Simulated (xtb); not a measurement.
xtb was given this input:
```
$ xtb mol.xyz --gfn 2 --chrg 1 --opt vtight --json

# file mol.xyz
2

Ge     0.05116689    -0.04494187    -1.22242087
I     -0.10583452     0.06795889     1.19746573
```

Question: What does this run give for the total energy at the end of the optimisation, HOMO-LUMO gap?

Answer: 
```json
{
  "total_energy_at_the_end_of_the_optimisation": "-5.3304 Eh",
  "HOMO-LUMO gap": "3.29 eV"
}
```
